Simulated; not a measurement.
Species: C2H3BN, SMILES `C[B-]C#N` (charge -1, multiplicity 3).

### Question
Give a relaxed geometry from the program with B3LYP-D3(BJ)/def2-TZVPD.

### Answer
Several could match; the one computed here: the end point of this relaxation (other conformers can exist; outside a Z-matrix the atoms follow the SMILES, hydrogens last).
Cartesian coordinates (Å) in one orientation:
```xyz
7

C     -1.010     0.029    -0.027
B      0.432    -0.587    -0.238
C      1.811    -0.158     0.003
N      2.949     0.130     0.172
H     -1.154     0.969    -0.584
H     -1.809    -0.644    -0.355
H     -1.220     0.262     1.029
```
